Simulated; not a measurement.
Reactions of CH8N2Si2, SMILES `N=C([SiH3])[SiH2]N`.

Program: an electronic-structure code. Geometries: PBE0-D4/def2-TZVP. ΔE: electronic, gas phase. CBS: MP2 limit from def2 TZ/QZ plus the TZ coupled-cluster correction, frozen cores. This one scheme is used for every species. Functionals use def2-TZVPP. For Ge, Se outer-core shells are correlated without core-valence functions, which leaves a few kJ/mol of doubt a bond. Scalar relativity is left out up to krypton. One conformer a species, not always the lowest. Close contacts that the SMILES don't draw, and that count in the energies: Cl···B 2.15 Å in `BC(F)Cl`; Cl···B 2.10 Å in `BC(F)(Cl)[SiH2]N`.

```tsv
reaction	CCSD(T)/CBS(def2) (kcal/mol)
`N=C([SiH3])[SiH2]N` + H₂Se → `[SiH3][SeH]` + `N=C[SiH2]N`	-16.7
`N=C([SiH3])[SiH2]N` + `BC(F)Cl` → `BC(F)(Cl)[SiH2]N` + `N=C[SiH3]`	?
`N=C([SiH3])[SiH2]N` + H₂S → `N[SiH2]S` + `N=C[SiH3]`	-16.1
`N=C([SiH3])[SiH2]N` + `NC(=O)S` → `O=C(S)N[SiH3]` + `N=C[SiH2]N`	?
`N=C([SiH3])[SiH2]N` + HCl → `N=C([SiH3])Cl` + `N[SiH3]`	4.4
`N=C([SiH3])[SiH2]N` + HCl → `[SiH3]Cl` + `N=C[SiH2]N`	-24.3
`N=C([SiH3])[SiH2]N` + `N[Si](O)(O)O` → `N[SiH2]O[Si](N)(O)O` + `N=C[SiH3]`	-31.7
`N=C([SiH3])[SiH2]N` + `OC[SiH2]O` → `OC[SiH2]O[SiH3]` + `N=C[SiH2]N`	?
`N=C([SiH3])[SiH2]N` + `[NH2][GeH2][NH2]` → `N[SiH2][NH][GeH2][NH2]` + `N=C[SiH3]`	-19.3
```

Question: Fill in the missing values. (Estimate.)

Answer: Computed: `N=C([SiH3])[SiH2]N` + `BC(F)Cl` → `BC(F)(Cl)[SiH2]N` + `N=C[SiH3]`: -0.7 kcal/mol; `N=C([SiH3])[SiH2]N` + `NC(=O)S` → `O=C(S)N[SiH3]` + `N=C[SiH2]N`: -15.4 kcal/mol; `N=C([SiH3])[SiH2]N` + `OC[SiH2]O` → `OC[SiH2]O[SiH3]` + `N=C[SiH2]N`: -28.5 kcal/mol.

Largest T1 diagnostic: 0.015, for `NC(=O)S`.

Wall times of runs on species here (2 to 15 atoms): PBE0-D4/def2-TZVPP single point (21 runs), 0.2 to 8.6 s each on 2 to 4 threads, plus one NVIDIA H100 GPU for 3 of the runs; PBE0-D4/def2-TZVP vibrational analysis (15 runs), 1.5 s to 4.1 min each on 2 to 4 threads. They ran on various AMD EPYC, Arm Neoverse and Intel Xeon processors (where recorded). Some hosts and some GPUs were shared with other jobs. The program was a development build.
